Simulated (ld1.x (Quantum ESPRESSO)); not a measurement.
**Pseudopotential generation for einsteinium: RRKJ, PBE, scalar-relativistic.**

ld1.x (Quantum ESPRESSO) 7.5 input, shortened:

```
&input
   title='Es', zed=99., rel=1, dft='PBE', iswitch=3,
   config='[Rn] 5f10.5 6d0.5 7s2 7p0'
 /
 &inputp
   pseudotype=2, tm=.false., rho0=0.02, lloc=1,
   nlcc=.false.
 /
4
6S  1  0   2.00   0.00  1.80  1.80  0.0
6D  3  2   0.50   0.00  2.36  2.36  0.0
5F  4  3  10.50   0.00  1.25  1.25  0.0
6P  2  1   6.00   0.00  1.90  1.90  0.0
 &test
   configts(1)='5f10.5 6s2 6p6 6d0.5 7s2 7p0'
 /
```

Occupied shells without a wave of their own: 7s. They enter only through the test configuration that unscreens the potential.

- Cutoffs needed: 140 Ry and 180 Ry (the cutoffs (Ry, on a coarse ladder) from which the occupation-weighted sum of valence levels, in a spherical-Bessel basis at the reference potential, stays within 10 and 1 mRy of its value at 400 Ry)
- Ghost test: no extra level below or beside the all-electron valence levels (s, d, f, p tested) (spherical-Bessel basis up to 400 Ry, 20 bohr box)
- Configuration tests: 1 of 7 tests not solved or not reliable; not counted: 5f11 6s2 6p6 6d0 7s1 7p1 (solver errors, printed error -2.1 eV)

Cost: the calculation behind this took 2.2 s on one thread (processor not recorded).
